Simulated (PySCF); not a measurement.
Isomers of C2H7F3OSi2. Method: PBE0-D3(BJ)/def2-SVP geometry optimisation, gas phase (PySCF 2.14.0). One conformer each; no zero-point energy, no entropy. No frequencies were run at this level. Point groups hold within 0.08 Å.

Problem. Rank from lowest to highest electronic energy at this level (kcal/mol).
A. `[CH3:1][Si@@H:2]([O:3][SiH3:4])[C:5]([F:6])([F:7])[F:8]` with C1–Si2–O3–Si4 164°
B. `[F:1][C:2]([F:3])([F:4])[O:5][CH:6]([SiH3:7])[SiH3:8]` with C2–O5–C6–Si7 117°
C. `[CH3:1][O:2][Si@@H:3]([SiH3:4])[C:5]([F:6])([F:7])[F:8]` with C1–O2–Si3–Si4 177°
D. `[OH:1][SiH2:2][C@@H:3]([SiH3:4])[C:5]([F:6])([F:7])[F:8]` with H–O1–Si2–C3 -168°, O1–Si2–C3–Si4 30°
E. `[F:1][C:2]([F:3])([F:4])[CH2:5][SiH2:6][O:7][SiH3:8]` with C2–C5–Si6–O7 -178°, C5–Si6–O7–Si8 -178°

Solution. E (0.0), A (1.1), D (20.5), C (44.0), B (60.8).

As drawn, the lowest has an Si–O bond, which the highest lacks. Neighbours under 2.5 kcal/mol apart (FC(F)(F)C[SiH2]O[SiH3] and C[Si@@H](O[SiH3])C(F)(F)F) can change places with a better method, another conformer or zero-point energy.

| SMILES | E (Eh) | E rel (kcal/mol) | dipole (D) | point group | A, B, C (MHz) |
| --- | --- | --- | --- | --- | --- |
| FC(F)(F)C[SiH2]O[SiH3] | -1033.03578 | 0.0 | 2.14 | near Cs | 4239, 494.8, 487.3 |
| C[Si@@H](O[SiH3])C(F)(F)F | -1033.03410 | 1.1 | 1.99 | C1 | 1825, 1040, 785.8 |
| O[SiH2][C@@H]([SiH3])C(F)(F)F | -1033.00304 | 20.5 | 2.78 | C1 | 1906, 1090, 809.0 |
| CO[Si@@H]([SiH3])C(F)(F)F | -1032.96560 | 44.0 | 1.88 | C1 | 1437, 1212, 779.4 |
| FC(F)(F)OC([SiH3])[SiH3] | -1032.93893 | 60.8 | 1.87 | Cs | 1878, 961.3, 735.7 |

Problem. How do the relative energies change in single points at PBE0/pcSseg-1 (no added dispersion term) on the same geometries?

Solution. 
```tsv
SMILES	PBE0-D3(BJ)/def2-SVP (kcal/mol)	PBE0/pcSseg-1 (kcal/mol)	shift
FC(F)(F)C[SiH2]O[SiH3]	0.0	0.2	+0.2
C[Si@@H](O[SiH3])C(F)(F)F	1.1	0.0	-1.1
O[SiH2][C@@H]([SiH3])C(F)(F)F	20.5	22.7	+2.2
CO[Si@@H]([SiH3])C(F)(F)F	44.0	43.2	-0.8
FC(F)(F)OC([SiH3])[SiH3]	60.8	63.9	+3.1
```

Each column counts from its own lowest isomer. C[Si@@H](O[SiH3])C(F)(F)F becomes the lowest; the largest shift is 3.1 kcal/mol.

Problem. As an exercise, what shares would exp(−E/RT) give at 500 K from these electronic energies alone (no entropy, no degeneracies)?

Solution. RT = 0.994 kcal/mol: FC(F)(F)C[SiH2]O[SiH3] 74.3 %, C[Si@@H](O[SiH3])C(F)(F)F 25.7 %, O[SiH2][C@@H]([SiH3])C(F)(F)F under 0.1 %, CO[Si@@H]([SiH3])C(F)(F)F under 0.1 %, FC(F)(F)OC([SiH3])[SiH3] under 0.1 %.

Wall-clock times with 15 atoms in the input: PBE0/pcSseg-1 NMR shielding (5 runs), 19 to 62 s each; PBE0-D3(BJ)/def2-SVP geometry optimisation (5 runs), 75 s to 5.1 min each. They ran on one thread of Arm Neoverse N1 or Arm Neoverse V2. This isn't a like-for-like benchmark. The hosts were shared with other jobs, which can slow a run.
